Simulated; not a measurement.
The gradient vanishes at this geometry of the ethyl cation, [C2H5]+, in its nonclassical form with one H bridging the two carbons (point group C2v).

```xyz
7

C      0.3649     0.5779     0.1918
H      1.3578     0.4729     0.6428
H      0.0566     1.5646    -0.1709
C     -0.4855    -0.5095     0.0928
H      0.3688    -0.2093    -0.8706
H     -0.1807    -1.4942     0.4639
H     -1.4819    -0.4025    -0.3498
```
Charge +1, spin multiplicity 1.

**Question.** Minimum or saddle, according to PBE/def2-TZVP, restricted?

**Answer.** Minimum. Harmonic wavenumbers (cm⁻¹): 656, 808, 1012, 1055, 1103, 1210 (the lowest ones).
